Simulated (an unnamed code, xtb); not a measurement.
## BClH2Zn: which of two structures lies lower

We compare a, `[BH2][Zn][Cl]`, a singlet, with b, a singlet given by its coordinates. Both are isolated molecules in the gas phase, relaxed with BLYP-D3(BJ)/def2-SVP.

a (Å):

```yaml
atoms:
  - { symbol: B, position_ang: [0.5149, 1.1871, -0.6759] }
  - { symbol: Cl, position_ang: [-0.9705, -2.7237, -0.4107] }
  - { symbol: Zn, position_ang: [-0.2103, -0.7217, -0.5468] }
  - { symbol: H, position_ang: [1.1880, 1.6668, 0.2124] }
  - { symbol: H, position_ang: [0.2885, 1.8834, -1.6436] }
```

b (Å):

```yaml
atoms:
  - { symbol: B, position_ang: [0.1896, 0.2185, -0.3287] }
  - { symbol: Cl, position_ang: [0.1340, -1.4609, 0.2806] }
  - { symbol: Zn, position_ang: [-0.4847, 1.7146, 1.4562] }
  - { symbol: H, position_ang: [1.2662, 0.7725, -0.3428] }
  - { symbol: H, position_ang: [-0.7581, 0.6112, -0.9722] }
```

Close contacts (Å): B1–Cl2 1.79, B1–Zn3 2.42, B1–H4 1.21, B1–H5 1.21.

Energies in hartree; the thermal terms are from BLYP-D3(BJ)/def2-SVP harmonic frequencies (ideal gas, rigid rotor, one conformer each, 298.15 K, 1 atm) and include the zero-point energy:

```
                                 a            b
E, CCSD(T)/def2-TZVPP  −2264.291588  −2264.294386
    zero-point energy      0.019873      0.021437
         H(298 K) − E      0.025915      0.027053
         G(298 K) − E     −0.007706     −0.007664
```

**Question.** Work out ΔE, ΔE₀, ΔH and ΔG for a → b in kcal/mol (1 Eh = 627.51 kcal/mol) and the equilibrium ratio [b]/[a].

**Answer.** 1. ΔE = −2264.294386 − (−2264.291588) = −0.002798 Eh = −1.76 kcal/mol.
2. ΔE₀ = ΔE + ΔZPE = −0.002798 + (+0.001564) Eh = −0.77 kcal/mol.
3. ΔH = ΔE + (+0.001138) Eh = −1.04 kcal/mol.
4. ΔG = ΔE + (+0.000042) Eh = −1.73 kcal/mol, so ΔS = (ΔH − ΔG)/T = +9.7 J/(mol K).
5. kT = 0.9442 mEh, so K = [b]/[a] = exp(−ΔG/kT) = exp(+2.92) ≈ 19.

Structure b is favoured at this temperature. An error of 1 kcal/mol in ΔG would change K by a factor of 5.4. HF/def2-TZVPP gave ΔE the other sign. Mirror images and further conformers aren't counted.

Other levels gave ΔE = −10.8 (BLYP-D3(BJ)/def2-SVP); +8.2 (HF/def2-TZVPP); −1.0 (MP2/def2-TZVPP) kcal/mol. The correlated steps freeze 11 core orbitals; the last core shell of Zn is correlated, in a basis made for valence electrons. Programs: unnamed code.

The unnamed code was a development build.
